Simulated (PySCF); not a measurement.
C5H6Se, SMILES C=CC1=C[Se]C1. Heavy atoms are numbered as in [CH2:1]=[CH:2][C:3]1=[CH:4][Se:5][CH2:6]1. Hydrogens are named by the atom that carries them.

Coordinates come from a B3LYP-D3(BJ)/def2-SVP optimisation. The structure was generated by enumeration, and PubChem lists no compound with its InChIKey, so it may never have been made. One conformer was computed; it need not be the lowest.

The numbers are results of r2SCAN/def2-TZVP (PySCF), not measurements.

Atomic charges (e), one atom of each kind:

```json
[
 {"atom": "C1 (CH2)", "meta-Löwdin": "-0.28", "Löwdin": "-0.20", "Mulliken": "-0.28", "IAO": "-0.34"},
 {"atom": "C2 (CH)", "meta-Löwdin": "-0.11", "Löwdin": "-0.18", "Mulliken": "-0.16", "IAO": "-0.15"},
 {"atom": "C3", "meta-Löwdin": "-0.01", "Löwdin": "-0.25", "Mulliken": "0.07", "IAO": "-0.01"},
 {"atom": "C4 (CH)", "meta-Löwdin": "-0.23", "Löwdin": "-0.29", "Mulliken": "-0.20", "IAO": "-0.28"},
 {"atom": "Se5", "meta-Löwdin": "0.12", "Löwdin": "0.43", "Mulliken": "0.04", "IAO": "0.17"},
 {"atom": "C6 (CH2)", "meta-Löwdin": "-0.27", "Löwdin": "-0.30", "Mulliken": "-0.21", "IAO": "-0.34"},
 {"atom": "H on C1", "meta-Löwdin": "0.12", "Löwdin": "0.12", "Mulliken": "0.11", "IAO": "0.14"},
 {"atom": "H on C2", "meta-Löwdin": "0.12", "Löwdin": "0.15", "Mulliken": "0.10", "IAO": "0.15"},
 {"atom": "H on C4", "meta-Löwdin": "0.13", "Löwdin": "0.12", "Mulliken": "0.14", "IAO": "0.16"},
 {"atom": "H on C6", "meta-Löwdin": "0.14", "Löwdin": "0.13", "Mulliken": "0.13", "IAO": "0.17"}
]
```

Computed Mayer and Wiberg (Löwdin basis) orders of the bonds:
```csv
bond,Mayer,Wiberg
C1–C2,1.81,2.06
C2–C3,1.03,1.31
C3–C4,1.72,1.81
C4–Se5,1.11,1.42
C3–C6,1.01,1.17
Se5–C6,0.98,1.24
```
